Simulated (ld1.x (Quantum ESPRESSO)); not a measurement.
## Scattering properties, TM potential for osmium

* Element: Os (Z = 76)
* Generator: ld1.x (Quantum ESPRESSO) 7.5
* Type: norm-conserving Troullier–Martins (Kleinman–Bylander form)
* Functional: LDA (PZ)
* Relativity: scalar-relativistic
* Frozen core: [Kr] 4d10 4f14
* Valence charge: 16
* Reference configuration: 5s2 5p6 5d5 6s0 6p0 (charge +3)
* Partial waves: 5s (bound): rc 1.65 bohr; 5p (bound): rc 1.95 bohr; 5d (bound): rc 1.75 bohr
* Local potential: all-electron potential smoothed inside 1.90 bohr (lloc = -2)
* Core correction: none

The phase is arctan(r·u′/u) with u = r·R(r), unwrapped; energies in Ry, scanned from -11 to 5 Ry. A pole is an energy at which the radial function vanishes at the test radius. The pseudo phase is shifted by a multiple of π to meet the all-electron one at the reference energy, and phase errors are pseudo minus all-electron; the curves can meet again beyond the range given. Levels narrower than the energy grid can be missing from the lists of poles.

For each channel, where are the poles, and over which energies does the pseudopotential scatter like the atom?

| channel | radius (bohr) | reference energy (Ry) | poles, all-electron | poles, pseudo | unbroken range about the reference energy with phases within 0.05 rad | phase error 1 Ry above the reference energy (rad) |
| --- | --- | --- | --- | --- | --- | --- |
| s | 2.15 | -9.01 | -8.92, 2.63 | -8.92, 1.53 | below -3.0 | +0.000 |
| p | 2.15 | -6.00 | -5.71 | -5.71 | below -0.8 | +0.001 |
| d | 2.15 | -2.59 | -1.51 | -1.50 | below 1.9 | +0.002 |

Phases in the s channel:

```csv
E (Ry),all-electron,pseudo
-11.00,1.384,1.384
-10.52,1.372,1.372
-10.04,1.353,1.353
-9.56,1.305,1.306
-9.08,-0.722,-0.722
-8.60,-1.699,-1.699
-8.12,-1.745,-1.744
-7.64,-1.768,-1.768
-7.16,-1.787,-1.787
-6.68,-1.806,-1.806
-6.20,-1.827,-1.828
-5.72,-1.852,-1.853
-5.24,-1.883,-1.884
-4.76,-1.922,-1.924
-4.28,-1.975,-1.980
-3.80,-2.051,-2.062
-3.32,-2.172,-2.196
-2.84,-2.381,-2.442
-2.36,-2.776,-2.932
-1.88,-3.405,-3.631
-1.40,-3.944,-4.109
-0.92,-4.239,-4.351
-0.44,-4.401,-4.484
0.04,-4.498,-4.568
0.52,-4.564,-4.626
1.00,-4.612,-4.671
1.48,-4.648,-4.708
1.96,-4.678,-4.742
2.44,-4.703,-4.773
2.92,-4.726,-4.805
3.40,-4.746,-4.841
3.88,-4.766,-4.885
4.36,-4.785,-4.943
4.84,-4.805,-5.031
```

The run behind this took 2.1 s of wall time on one thread (processor not recorded).
